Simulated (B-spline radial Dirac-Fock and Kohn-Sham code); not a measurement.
**Relative photoemission cross sections at Ag Lα (2984.4 eV): 4s, 4p1/2, 4p3/2, Pa to Hs**

Model: the independent-particle Dirac-Slater model, thresholds from Dirac-Fock. Program: an atomic code on a B-spline grid. Cross sections are relative to C 1s, computed as 1.747 kb at this energy; β is from the dipole term. Free atoms in their tabulated ground configurations, whose changes along a row show as steps; without correlation, outer binding energies come out low.

```
  Z  element  σ 4s  σ 4p1/2  σ 4p3/2  β 4p3/2  binding 4p3/2 (eV)
 91       Pa  6.66     7.94     21.9     1.49              1017.0
 92        U  6.71     7.93     22.5     1.47              1057.2
 93       Np  6.74     7.89     23.0     1.45              1097.8
 94       Pu  6.78     7.83     23.6     1.42              1133.2
 95       Am  6.80     7.76     24.2     1.39              1174.5
 96       Cm  6.80     7.65     24.8     1.37              1222.1
 97       Bk  6.80     7.53     25.4     1.34              1258.4
 98       Cf  6.80     7.38     25.9     1.30              1301.1
102       No  6.69     6.58     28.2     1.16              1477.4
103       Lr  6.65     6.33     28.7     1.12              1533.5
104       Rf  6.61     6.05     29.3     1.08              1584.1
105       Db  6.57     5.76     29.8     1.03              1638.9
106       Sg  6.53     5.46     30.3     0.98              1694.7
107       Bh  6.49     5.15     30.8     0.93              1751.5
108       Hs  6.47     4.83     31.3     0.88              1809.3
```
